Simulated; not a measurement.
Polarisability of the lawrencium ion Lr+, [Rn] 5f14 7s2, at imaginary frequency. Method: scalar-relativistic Kohn-Sham, PBE, spin-unpolarised, spherical densities, finite nucleus; Fermi nuclear charge, rms radius 5.95 fm (estimated from 0.836 A^(1/3) + 0.57 fm); computed with a radial shooting solver on a logarithmic mesh with Libxc functionals. Response by self-consistent Sternheimer equations with the Hartree and adiabatic LDA kernel, the relativistic mass of each level held fixed and spin-orbit coupling left out.

w (hartree),alpha1(iw) (bohr^3),alpha2(iw) (bohr^5)
0.00266,48.05,679.3
0.0143,47.89,674.7
0.0360,47.02,650.4
0.0697,44.43,585.1
0.118,39.10,476.3
0.186,31.18,353.3
0.280,22.56,245.2
0.413,15.33,160.4
0.605,10.19,98.63
0.892,6.760,56.93
1.35,4.392,30.80
2.12,2.660,15.30
3.59,1.393,6.568
6.94,0.5512,2.144
17.5,0.1243,0.3989

Static values: alpha1 = 48.05 bohr^3 (7.121 angstrom^3; uncoupled 82.74), alpha2 = 679.5 bohr^5, alpha3 = 7001 bohr^7. C6 = 493.6, C8 = 29140, triple-dipole C9 = 16290 atomic units. One-pole (London) frequency 4 C6 / (3 alpha1^2) = 0.285 hartree, against 0.420 for minus the highest occupied eigenvalue.

Run time: the calculation behind this took 1.2 s on one thread (processor not recorded).
